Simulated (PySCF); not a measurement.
Ga(Cl)2(OH)(NH3) (Cl₂GaH₄NO), SMILES N.[OH][Ga]([Cl])[Cl] (of its parts, which are bonded in the computed structure), neutral, multiplicity 1.

The structure is a stationary point at B3LYP-D3(BJ)/def2-SVP. The structure was generated by enumeration; whether it is a known compound was not checked. Other conformers were not sampled.

The numbers are results of PySCF with IEF-PCM-ωB97X/def2-SVP, not measurements.

The values are the electrostatic part of the solvation free energy, E(continuum) − E(gas) at the gas-phase geometry, in a cavity of scaled van der Waals radii (PySCF's table); cavitation and dispersion terms are not included. A continuum can't describe solvent molecules that bind to the metal. In vacuum the orbital gap is 12.54 eV. The dipole moment in vacuum is 5.03 D.

```json
[
 {"solvent": "water", "ε": "78.36", "ΔG(elec) (kcal/mol)": "-16.9", "dipole (D)": "5.97", "gap (eV)": "12.91"},
 {"solvent": "chlorobenzene", "ε": "5.70", "ΔG(elec) (kcal/mol)": "-13.2", "dipole (D)": "5.77", "gap (eV)": "12.86"},
 {"solvent": "methanol", "ε": "32.61", "ΔG(elec) (kcal/mol)": "[?]", "dipole (D)": "[?]", "gap (eV)": "[?]"}
]
```

Q: Complete the blanks. (Estimate from the structure and the level; the computed values follow.)

A: 
- methanol, ΔG(elec) (kcal/mol): -16.5
- methanol, dipole (D): 5.95
- methanol, gap (eV): 12.91
